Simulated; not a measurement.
Relaxation of H6O2W (9 atoms, charge 0, multiplicity 1), to a largest force component of 0.02 eV/Å in at most 40 steps.

Level of theory: RKS B3LYP/def2-SVP.

```xyz
9
Properties=species:S:1:pos:R:3:forces:R:3
W 0.000 0.000 0.000 2.46 -2.21 0.05
O 0.000 0.000 1.940 -1.54 -0.93 -1.71
H -0.909 -0.281 2.277 1.39 0.66 -0.05
H 1.720 0.000 0.000 1.74 1.36 0.40
H 0.000 1.720 0.000 -1.28 1.61 -0.60
H -1.720 0.000 0.000 -1.60 1.04 0.61
H 0.000 -1.720 0.000 -1.61 -1.70 -0.44
O 0.000 0.000 -1.940 1.47 1.32 1.70
H 0.528 0.792 -2.277 -1.04 -1.15 0.03
```

Where does it end, and by what steps?

It did not converge within its limit. After 39 steps the energy has fallen by 4.597 eV; H4 moved furthest, 1.81 Å.

```
step  energy less start (eV)  largest force component (eV/Å)  accepted
   0                  0.0000                           2.461       yes
   2                 -2.6182                           1.621       yes
   4                 -3.7546                           1.200       yes
   6                 -4.0754                           0.623       yes
   8                 -4.2658                           0.530       yes
  10                 -4.4050                           0.851       yes
  12                 -4.4267                           1.982        no
  14                 -4.4968                           0.081       yes
  16                 -4.5045                           0.118       yes
  18                 -4.5096                           0.089       yes
  20                 -4.5132                           0.165       yes
  22                 -4.5154                           0.120       yes
  24                 -4.5163                           0.065       yes
  26                 -4.5200                           0.259       yes
  28                 -4.5395                           0.586       yes
  30                 -4.5615                           0.456        no
  32                 -4.5868                           0.107       yes
  34                 -4.5938                           0.040       yes
  36                 -4.5930                           0.362        no
  38                 -4.5959                           0.118       yes
  39                 -4.5968                           0.133       yes
```

```xyz
9
Properties=species:S:1:pos:R:3
W -0.268 0.192 0.060
O 0.233 -0.280 1.783
H 0.511 -1.138 2.144
H 0.723 1.372 -0.643
H -0.827 1.796 0.145
H -1.933 0.549 0.025
H -1.278 -0.902 -0.743
O 0.817 -0.768 -1.272
H 1.640 -0.311 -1.500
```

Time of the run: 2.5 min on 1 thread of Arm Neoverse V2, on a shared host, peak memory 0.17 GiB.
